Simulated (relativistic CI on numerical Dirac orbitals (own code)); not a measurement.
## Sensitivity of the levels of Sg XXXIII to α and to the nuclear radius

Calculated at this level of theory: Dirac-Coulomb-Breit CI, KLI orbitals optimised for each configuration, derivatives by finite differences, unscaled Slater integrals, QED left out (own radial code, finite nucleus).

Configuration list (outside the closed core [Kr] 4d10 4f14): 5s²5p⁶5d⁶, 5s²5p⁶5d⁵5f, 5s²5p⁴5d⁸, 5s²5p⁶5d⁵6s, 5s5p⁶5d⁷, 5s²5p⁶5d⁴6s², 5p⁶5d⁸, 5s5p⁶5d⁶6s. Levels of other configurations are missing.

With x = (α/α₀)² − 1 an excitation energy changes as ω = ω₀ + qx; K = 2q/ω₀ is the relative enhancement. Terms are leading LS components, so labels can repeat. The field-shift factor is F = δν/δ⟨r²⟩ for the transition from the lowest level.

Lowest level 5s²5p⁶5d⁶ ³F4.

| Level | ω₀ (cm⁻¹) | q (cm⁻¹) | F (GHz/fm²) |
| --- | --- | --- | --- |
| 5s²5p⁶5d⁶ ³P2 | 16725 | 1710 | -2.71 |
| 5s²5p⁶5d⁶ ³P0 | 59825 | 8894 | 4.76 |
| 5s²5p⁶5d⁶ ⁵D3 | 198189 | 222400 | 55.9 |
| 5s²5p⁶5d⁶ ⁵D4 | 202694 | 217700 | 56.1 |
| 5s²5p⁶5d⁶ ⁵D1 | 208354 | 222400 | 56.7 |
| 5s²5p⁶5d⁶ ³G5 | 225472 | 217800 | 56.6 |
| 5s²5p⁶5d⁶ ³H6 | 228361 | 217500 | 56.8 |
| 5s²5p⁶5d⁶ ³F2 | 237699 | 220100 | 52.2 |
| 5s²5p⁶5d⁶ ³D3 | 242804 | 220200 | 58.4 |
| 5s²5p⁶5d⁶ ³P0 | 261773 | 216700 | 58.7 |
| 5s²5p⁶5d⁶ ³P1 | 273764 | 222900 | 58.9 |
| 5s²5p⁶5d⁶ ³D2 | 276927 | 226700 | 60.7 |
| 5s²5p⁶5d⁶ ¹G4 | 277387 | 222700 | 59.4 |

At this charge energies of transitions that change n are usually good to better than 1 %, and those within a shell (Δn = 0) to a few per cent. Terms inside the open d or f shell come out 10 to 20 % too wide with unscaled integrals.

**Question.** Which transition from the lowest level has the largest |K|?

**Answer.** 5s²5p⁶5d⁶ ⁵D3 at 198189 cm⁻¹, K = 2.24.
